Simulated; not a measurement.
These are the eigenvalues of the occupied orbitals of an atom or ion with whole-number occupations (Ry). Method: scalar-relativistic Kohn-Sham, exchange-only LDA, spin-polarised, spherical densities, point nucleus; computed with a radial shooting solver on a logarithmic mesh with Libxc functionals.

1s down: -7113.903
1s up: -7113.902
2s up: -1344.488
2s down: -1344.467
2p up: -1153.609
2p down: -1153.592
3s up: -377.7765
3s down: -377.4205
3p up: -323.5981
3p down: -323.2326
3d up: -271.0440
3d down: -270.7565
4s up: -136.1067
4s down: -135.5782
4p up: -117.8262
4p down: -117.3245
4d up: -97.75646
4d down: -97.26388
4f up: -76.24461
4f down: -75.70292

Which element is it, and in what charge state? The configuration may be excited. Open shells, if any, are filled with parallel spins first.

Answer. Z = 85, astatine, charge +29: At29+ in [Kr] 4d10 4f10. The list shows which subshells hold electrons but not how many an open one holds; the 1s level, -3557 hartree, gives Z - s = 84.3 by -(Z - s)^2/2, which with screening and relativity narrows Z to a few neighbours, and the depths of the outer levels then fix element, charge and occupations together.

Timing: the run behind this took 0.24 s on one thread (processor not recorded).
